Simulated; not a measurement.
Reactions of AlH$_{5}$SSi, SMILES `[SiH3][AlH][SH]`.

Computed with an electronic-structure code on PBE0-D4/def2-TZVP structures; ΔE is electronic, products minus reactants. CCSD(T)/CBS is the MP2 limit (def2-TZVPP, def2-QZVPP) plus CCSD(T) − MP2 in def2-TZVPP, frozen cores. This one scheme is used for every species. DFT in def2-TZVPP. B3LYP here is the variant with VWN-RPA as its local correlation; programs differ in this. Elements past krypton have def2 core potentials. For Ga, Te outer-core shells are correlated without core-valence functions, which leaves a few kJ/mol of doubt a bond. Scalar relativity is left out up to krypton. One conformer a species, not always the lowest.

```json
{"reaction": "`[SiH3][AlH][SH]` + `BN[SiH2]F` → `BN([SiH3])[SiH2]F` + `[AlH2][SH]`", "B3LYP-D4 (kJ/mol)": "-28", "r2SCAN-D4 (kJ/mol)": "-22", "PBE0-D4 (kJ/mol)": "-15", "HF/CBS(def2) (kJ/mol)": "-41", "CCSD(T)/CBS(def2) (kJ/mol)": "-31"}
{"reaction": "`[SiH3][AlH][SH]` + `[OH][Ga]([OH])[Cl]` → `[OH][Ga]([Cl])[O][SiH3]` + `[AlH2][SH]`", "B3LYP-D4 (kJ/mol)": "-91", "r2SCAN-D4 (kJ/mol)": "-82", "PBE0-D4 (kJ/mol)": "-71", "HF/CBS(def2) (kJ/mol)": "-120", "CCSD(T)/CBS(def2) (kJ/mol)": "-90"}
{"reaction": "`[SiH3][AlH][SH]` + `C[Te]BF` → `C[Te][AlH][SiH3]` + `FBS`", "B3LYP-D4 (kJ/mol)": "-28", "r2SCAN-D4 (kJ/mol)": "-27", "PBE0-D4 (kJ/mol)": "-31", "HF/CBS(def2) (kJ/mol)": "-29", "CCSD(T)/CBS(def2) (kJ/mol)": "-27"}
{"reaction": "`[SiH3][AlH][SH]` + NH₃ → `[NH2][AlH][SiH3]` + H₂S", "B3LYP-D4 (kJ/mol)": "21", "r2SCAN-D4 (kJ/mol)": "25", "PBE0-D4 (kJ/mol)": "29", "HF/CBS(def2) (kJ/mol)": "20", "CCSD(T)/CBS(def2) (kJ/mol)": "24"}
{"reaction": "`[SiH3][AlH][SH]` + `OC(O)=S` → `OC(=S)O[SiH3]` + `[AlH2][SH]`", "B3LYP-D4 (kJ/mol)": "-85", "r2SCAN-D4 (kJ/mol)": "-79", "PBE0-D4 (kJ/mol)": "-69", "HF/CBS(def2) (kJ/mol)": "-103", "CCSD(T)/CBS(def2) (kJ/mol)": "-87"}
{"reaction": "`[SiH3][AlH][SH]` + `CNC` → `C[N](C)[AlH][SH]` + SiH₄", "B3LYP-D4 (kJ/mol)": "-85", "r2SCAN-D4 (kJ/mol)": "-80", "PBE0-D4 (kJ/mol)": "-68", "HF/CBS(def2) (kJ/mol)": "-82", "CCSD(T)/CBS(def2) (kJ/mol)": "-84"}
```

Largest T1 diagnostic: 0.016, for `OC(O)=S`.

Wall times of runs on species here (3 to 13 atoms): PBE0-D4/def2-TZVPP single point (17 runs), 0.25 to 16 s each on 2 to 4 threads, plus one NVIDIA H100 GPU for one of the runs; r2SCAN-D4/def2-TZVPP single point (17 runs), 0.45 to 13 s each on 2 to 4 threads, plus one NVIDIA H100 GPU for one of the runs; PBE0-D4/def2-TZVP relaxation (17 runs), 0.6 to 60 s each on 2 to 4 threads, plus one NVIDIA H100 GPU for 2 of the runs; PBE0-D4/def2-TZVP vibrational analysis (12 runs), 2.9 s to 1.9 min each on 2 threads. They ran on various AMD EPYC, Arm Neoverse and Intel Xeon processors (where recorded). Some hosts and some GPUs were shared with other jobs. The program was a development build.
